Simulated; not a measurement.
Program: an electronic-structure code. Geometries: PBE0-D4/def2-TZVP. ΔE: electronic, gas phase. CBS: def2 TZ/QZ extrapolation, frozen cores. Functionals use def2-TZVPP. One conformer a species, not always the lowest.

`N#CBF` + NH₃ → `N#CN` + `BF`  (substitution at a C–B bond)

`N#CBF`:

Cartesian coordinates in Å:
```
N -1.383 -1.363 0.787
C -0.636 -0.607 0.346
B 0.422 0.374 -0.205
F 0.037 1.286 -1.063
H 1.560 0.311 0.135
```

NH₃:

Cartesian coordinates in Å:
```
N -0.128 -0.190 -0.164
H -0.775 0.245 0.482
H 0.609 -0.608 0.390
H 0.294 0.553 -0.708
```

`N#CN`:

Cartesian coordinates in Å:
```
N -1.856 -0.269 0.326
C -0.720 -0.132 0.178
N 0.603 0.000 0.061
H 1.026 -0.545 -0.676
H 0.948 0.946 0.111
```

`BF`:

```xyz
4

B     0.050    0.003    0.002
F    -1.264   -0.072   -0.055
H     0.679   -0.554   -0.852
H     0.535    0.622    0.904
```

Q: Is it downhill or uphill in electronic energy at CCSD(T)/CBS, and by how much? (Best estimate.)

A: Computed: Uphill: ΔE = +0.95 eV.

Q: What do these levels give: BLYP-D4, r2SCAN-D4, PBE0-D4, PBE-QIDH, r2SCAN, CCSD/def2-SVP, CCSD/def2-TZVPP, SCS-MP2/def2-QZVPP, MP2/CBS(def2), CCSD/cc-pV(T+d)Z, MP2/cc-pV(Q+d)Z, CCSD/CBS(cc)? (Estimate.)

A: The calculation gave: BLYP-D4 0.83, r2SCAN-D4 0.83, PBE0-D4 0.77, PBE-QIDH 0.83, r2SCAN 0.82, CCSD/def2-SVP 0.79, CCSD/def2-TZVPP 0.91, SCS-MP2/def2-QZVPP 0.95, MP2/CBS(def2) 0.96, CCSD/cc-pV(T+d)Z 0.91, MP2/cc-pV(Q+d)Z 0.94, CCSD/CBS(cc) 0.91 eV.

Q: What do rigid-rotor, harmonic-oscillator terms from PBE0-D4/def2-TZVP frequencies (298.15 K, 1 bar) make of the CCSD(T)/CBS value? (Estimate.)

A: the program gave: ΔZPE = -0.03 eV, ΔH = +0.90 eV, ΔS = 2 J/(mol·K), ΔG = +0.90 eV.

Largest T1 diagnostic among the species: 0.015.

Leaving LDA and LC-ωPBE aside and taking each functional with its dispersion term where it has one, the values, not all of them listed here, spread over 0.13 eV, from PBE0-D4 to B97M-V. LDA lies −0.10 eV from PBE without D4. In def2-TZVPP, CCSD(T) changes the Hartree–Fock value by +0.12 eV (the triples alone add +0.01 eV) and MP2 changes it by +0.13 eV.

Wall times of runs on species here (4 to 5 atoms): CCSD(T)/def2-SVP single point (4 runs), 0.2 to 2.4 s each; r2SCAN-D4/def2-TZVPP single point (4 runs), 0.7 to 3.9 s each; CCSD(T)/def2-TZVPP single point (4 runs), 0.8 to 26 s each; PBE0-D4/def2-TZVP vibrational analysis (4 runs), 2.1 to 80 s each. They ran on 2 to 4 threads of AMD EPYC 7R13 or Arm Neoverse N1 (where recorded). Some hosts were shared with other jobs. The program was a development build.
